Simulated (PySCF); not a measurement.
Species: C₃H₃F₃O₄S.
SMILES with atom numbers: `[O:1]=[CH:2][O:3][CH2:4][S:5](=[O:6])(=[O:7])[C:8]([F:9])([F:10])[F:11]` (hydrogens: H12 on C2; H13, H14 on C4)

Computed, not measured: PBE0-D3(BJ)/def2-SVP geometry optimisation, gas phase (PySCF 2.14.0).

(1) What internal coordinates does the optimisation give?

## Answers

(1) 
| bond | length (Å) | order |
| --- | --- | --- |
| O1=C2 | 1.193 | double |
| C2–O3 | 1.344 | single |
| O3–C4 | 1.391 | single |
| C4–S5 | 1.834 | single |
| S5=O6, S5=O7 | 1.454 | double |
| S5–C8 | 1.889 | single |
| C8–F9, C8–F11 | 1.314 | single |
| C8–F10 | 1.324 | single |
| C2–H12 | 1.106 | single |
| C4–H13, C4–H14 | 1.099 | single |

Bonds in one row agree within 0.01 Å and their mean is given. Orders are formal, as drawn. A selection of angles:
| angle | degrees |
| --- | --- |
| O1–C2–O3 | 124.0 |
| C2–O3–C4 | 115.8 |
| O3–C4–S5 | 112.5 |
| C4–S5–O6 | 105.3 |
| C4–S5–O7 | 108.7 |
| C4–S5–C8 | 106.8 |
| O6–S5–O7 | 123.9 |
| O6–S5–C8 | 104.2 |
| O7–S5–C8 | 106.9 |
| S5–C8–F9 | 106.7 |
| S5–C8–F10 | 110.2 |
| S5–C8–F11 | 110.7 |
| F9–C8–F10 | 109.2 |

Dihedral angles: O1–C2–O3–C4 0° (synperiplanar); C2–O3–C4–S5 74° (synclinal); O3–C4–S5–O6 146° (anticlinal); C4–S5–C8–F9 -143° (anticlinal). The mirror-image conformer, all signs reversed, is as good.

Of the pairs four or more bonds apart, F10···H14 is among the closest relative to their van der Waals radii: 2.40 Å, 90 % of the sum of Bondi's values. The C–S distances run from 1.834 Å (C4–S5, drawn single) to 1.889 Å (S5–C8, drawn single), a spread of 0.055 Å. S5 (sulfonyl sulfur) is distorted tetrahedral (angles from 104.2° to 123.9°). The C–O distances run from 1.193 Å (O1=C2, drawn double) to 1.391 Å (O3–C4, drawn single), a spread of 0.198 Å.

Point group: C1 (no symmetry element, even within 0.4 Å). No frequency check. One conformer, not necessarily the lowest.

The run took 3.4 min of wall time on AMD EPYC 9R45, one thread, no GPU, shared host, and the process peaked at 0.75 GiB of memory. This is the geometry optimisation.
